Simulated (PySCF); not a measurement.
C$_{5}$H$_{15}$NSi, charge -1, doublet, geometry from GFN2-xTB (a state made from the parent by changing its charge; the spin is typed, not shown lowest); DF-HF/def2-SV(P) (PySCF).

The PySCF input:
```python
from pyscf import gto, scf

mol = gto.Mole()
mol.atom = '''
    C     1.57728109   -0.97884587    0.86862673
    N     1.05933660    0.03831098    0.01085137
    C     1.88358693    0.20531294   -1.13954831
    Si   -0.72466261    0.17922970   -0.24839225
    C    -1.02441826   -1.82072731   -0.62550832
    C    -1.57245390    0.15116704    1.49286724
    C    -0.61199743    2.20495463   -0.28358420
    H     0.92164005   -1.10135491    1.72733376
    H     1.68023416   -1.96381810    0.37063770
    H     2.58239685   -0.70068828    1.23399359
    H     1.93586803   -0.70437511   -1.77323812
    H     1.48777384    1.01296506   -1.74941614
    H     2.91949801    0.45440604   -0.85114577
    H    -0.75699879   -2.45055323    0.22693042
    H    -2.06163978   -2.04831079   -0.87484671
    H    -0.41466588   -2.14857084   -1.46989035
    H    -0.94088575    0.58602052    2.26803415
    H    -1.84672348   -0.85193819    1.81482390
    H    -2.48918410    0.73777265    1.46880076
    H    -1.60791395    2.64194643   -0.20234817
    H    -0.17671458    2.58983354   -1.20646087
    H    -0.01475471    2.59810409    0.54120472
'''
mol.basis = 'def2-sv(p)'
mol.charge = -1
mol.spin = 1
mol.verbose = 4
mol.build()

mf = scf.UHF(mol)
mf = mf.density_fit(auxbasis='def2-universal-jkfit')
mf.kernel()
mf.analyze()
```

Task: What does PySCF print? Leave out banner, timings and long lists.

Result: 
```
PySCF version 2.14.0

[INPUT] verbose = 4
[INPUT] num. atoms = 22
[INPUT] num. electrons = 67
[INPUT] charge = -1
[INPUT] spin (= nelec alpha-beta = 2S) = 1
[INPUT] symmetry False subgroup None
[INPUT] Mole.unit = angstrom
[INPUT] Symbol           X                Y                Z      unit          X                Y                Z       unit  Magmom
[...]
nuclear repulsion = 411.12213656086
number of shells = 74
number of NR pGTOs = 240
number of NR cGTOs = 132
basis = def2-sv(p)
ecp = {}

******** <class 'pyscf.df.df_jk.DFUHF'> ********
method = DFUHF
initial guess = minao
damping factor = 0
level_shift factor = 0
DIIS = <class 'pyscf.scf.diis.CDIIS'>
diis_start_cycle = 1
diis_space = 8
diis_damp = 0
SCF conv_tol = 1e-09
SCF conv_tol_grad = None
SCF max_cycles = 50
direct_scf = False
number electrons alpha = 34  beta = 33
Set gradient conv threshold to 3.16228e-05
******** <class 'pyscf.df.df.DF'> ********
auxbasis = def2-universal-jkfit
init E= -541.754286089349

cycle= 1 E= -540.954741360306  delta_E=  0.8  |g|= 0.356  |ddm|=  3.6
cycle= 2 E= -541.041392163013  delta_E= -0.0867  |g|= 0.138  |ddm|= 0.947
cycle= 3 E= -541.053522828502  delta_E= -0.0121  |g|= 0.0545  |ddm|= 0.438
cycle= 4 E= -541.055928767829  delta_E= -0.00241  |g|= 0.0121  |ddm|= 0.179
cycle= 5 E= -541.056128587626  delta_E= -0.0002  |g|= 0.00574  |ddm|= 0.0685
cycle= 6 E= -541.056205430541  delta_E= -7.68e-05  |g|= 0.00222  |ddm|= 0.0648
cycle= 7 E= -541.056218485402  delta_E= -1.31e-05  |g|= 0.000979  |ddm|= 0.0256
cycle= 8 E= -541.056221027923  delta_E= -2.54e-06  |g|= 0.000383  |ddm|= 0.0103
cycle= 9 E= -541.056221364201  delta_E= -3.36e-07  |g|= 0.000115  |ddm|= 0.00339
cycle= 10 E= -541.056221391744  delta_E= -2.75e-08  |g|= 4.35e-05  |ddm|= 0.000794
cycle= 11 E= -541.056221395969  delta_E= -4.23e-09  |g|= 2.04e-05  |ddm|= 0.000338
cycle= 12 E= -541.056221397059  delta_E= -1.09e-09  |g|= 9.22e-06  |ddm|= 0.000205
cycle= 13 E= -541.05622139729  delta_E= -2.31e-10  |g|= 4.3e-06  |ddm|= 0.0001
Extra cycle  E= -541.056221397326  delta_E= -3.63e-11  |g|= 2.89e-06  |ddm|= 2.17e-05
converged SCF energy = -541.056221397326  <S^2> = 0.7585321  2S+1 = 2.008514
**** SCF Summaries ****
Total Energy =                        -541.056221397326112
Nuclear Repulsion Energy =             411.122136560860099
One-electron Energy =                -1569.854230927616072
Two-electron Energy =                  617.675872969429861
Two-electron Coulomb Energy =          676.168640738121894
DFT Exchange-Correlation Energy =      -58.492767768692033
**** MO energy ****
                             alpha | beta                alpha | beta
[...]
To work with the spin densities directly, `use mulliken_meta_spin()` only printing them here.

 ** Mulliken spin pop alpha/beta on meta-lowdin orthogonal AOs **
 ** Mulliken Spin Density (per AO)  **
spin_pop of  0 C 1s        0.00000
spin_pop of  0 C 2s        0.00004
spin_pop of  0 C 3s        0.00016
spin_pop of  0 C 2px       0.00019
spin_pop of  0 C 2py       0.00066
spin_pop of  0 C 2pz      -0.00028
spin_pop of  0 C 3px       0.00034
spin_pop of  0 C 3py       0.00054
spin_pop of  0 C 3pz       0.00001
spin_pop of  0 C 3dxy     -0.00000
spin_pop of  0 C 3dyz     -0.00000
spin_pop of  0 C 3dz^2     0.00001
spin_pop of  0 C 3dxz     -0.00000
spin_pop of  0 C 3dx2-y2    0.00001
spin_pop of  1 N 1s        0.00000
spin_pop of  1 N 2s       -0.00178
spin_pop of  1 N 3s        0.00068
spin_pop of  1 N 2px      -0.00898
spin_pop of  1 N 2py      -0.00008
spin_pop of  1 N 2pz      -0.00003
spin_pop of  1 N 3px       0.00028
spin_pop of  1 N 3py       0.00019
spin_pop of  1 N 3pz       0.00150
spin_pop of  1 N 3dxy     -0.00000
spin_pop of  1 N 3dyz      0.00000
spin_pop of  1 N 3dz^2    -0.00001
spin_pop of  1 N 3dxz      0.00003
spin_pop of  1 N 3dx2-y2    0.00007
spin_pop of  2 C 1s        0.00000
spin_pop of  2 C 2s        0.00104
spin_pop of  2 C 3s        0.00003
spin_pop of  2 C 2px      -0.00015
spin_pop of  2 C 2py       0.00021
[...]
spin_pop of  6 C 2px       0.00765
spin_pop of  6 C 2py       0.09071
spin_pop of  6 C 2pz       0.00487
spin_pop of  6 C 3px       0.00010
spin_pop of  6 C 3py       0.00239
spin_pop of  6 C 3pz       0.00019
spin_pop of  6 C 3dxy     -0.00013
spin_pop of  6 C 3dyz     -0.00006
spin_pop of  6 C 3dz^2    -0.00000
spin_pop of  6 C 3dxz      0.00003
spin_pop of  6 C 3dx2-y2   -0.00002
spin_pop of  7 H 1s        0.00051
spin_pop of  7 H 2s        0.00058
spin_pop of  8 H 1s        0.00143
spin_pop of  8 H 2s        0.00012
spin_pop of  9 H 1s        0.00019
spin_pop of  9 H 2s       -0.00001
spin_pop of  10 H 1s       -0.00003
spin_pop of  10 H 2s        0.00017
spin_pop of  11 H 1s       -0.00032
spin_pop of  11 H 2s        0.00022
spin_pop of  12 H 1s        0.00156
spin_pop of  12 H 2s        0.00005
spin_pop of  13 H 1s        0.02177
spin_pop of  13 H 2s        0.00123
spin_pop of  14 H 1s       -0.00908
spin_pop of  14 H 2s        0.00101
spin_pop of  15 H 1s       -0.00765
spin_pop of  15 H 2s        0.00067
spin_pop of  16 H 1s        0.00634
spin_pop of  16 H 2s        0.00100
spin_pop of  17 H 1s        0.00007
spin_pop of  17 H 2s       -0.00001
spin_pop of  18 H 1s        0.00170
spin_pop of  18 H 2s        0.00006
spin_pop of  19 H 1s       -0.00839
spin_pop of  19 H 2s        0.00067
spin_pop of  20 H 1s       -0.00956
spin_pop of  20 H 2s        0.00059
spin_pop of  21 H 1s        0.02134
spin_pop of  21 H 2s        0.00186
 ** Mulliken Spin Density (per atom)  **
spin density of  0 C =      0.00166
spin density of  1 N =     -0.00813
spin density of  2 C =      0.00171
spin density of  3 Si =      0.68054
spin density of  4 C =      0.15424
spin density of  5 C =     -0.01993
spin density of  6 C =      0.16180
spin density of  7 H =      0.00109
spin density of  8 H =      0.00155
spin density of  9 H =      0.00018
spin density of  10 H =      0.00015
spin density of  11 H =     -0.00009
spin density of  12 H =      0.00162
spin density of  13 H =      0.02300
spin density of  14 H =     -0.00807
spin density of  15 H =     -0.00699
spin density of  16 H =      0.00733
spin density of  17 H =      0.00007
spin density of  18 H =      0.00176
spin density of  19 H =     -0.00771
spin density of  20 H =     -0.00897
spin density of  21 H =      0.02320
 ** Mulliken pop alpha/beta on meta-lowdin orthogonal AOs **
 ** Mulliken pop       alpha | beta **
In total            34.00000 | 33.00000
 ** Mulliken atomic charges   ( Nelec_alpha | Nelec_beta ) **
charge of  0C =     -0.07742  (     3.03954      3.03788 )
charge of  1N =     -0.52308  (     3.75747      3.76560 )
charge of  2C =     -0.07691  (     3.03931      3.03760 )
charge of  3Si =      0.62152  (     7.02951      6.34897 )
charge of  4C =     -0.50884  (     3.33154      3.17730 )
charge of  5C =     -0.49233  (     3.23620      3.25613 )
charge of  6C =     -0.49771  (     3.32975      3.16796 )
charge of  7H =      0.06258  (     0.46926      0.46817 )
charge of  8H =      0.02141  (     0.49007      0.48852 )
charge of  9H =      0.02709  (     0.48654      0.48637 )
charge of  10H =      0.01685  (     0.49165      0.49150 )
charge of  11H =      0.06736  (     0.46627      0.46637 )
charge of  12H =      0.02696  (     0.48733      0.48571 )
charge of  13H =      0.02475  (     0.49912      0.47612 )
charge of  14H =      0.03436  (     0.47878      0.48686 )
charge of  15H =      0.03318  (     0.47992      0.48690 )
charge of  16H =      0.04719  (     0.48007      0.47274 )
charge of  17H =      0.04567  (     0.47720      0.47713 )
charge of  18H =      0.05387  (     0.47395      0.47218 )
charge of  19H =      0.03003  (     0.48113      0.48884 )
charge of  20H =      0.03185  (     0.47959      0.48856 )
charge of  21H =      0.03163  (     0.49579      0.47258 )

WARN: System has nonzero charge -1; the dipole moment is origin-dependent.
Location of origin: [0. 0. 0.]

Dipole moment(X, Y, Z, Debye):  2.65019, -0.86858,  0.86213
```
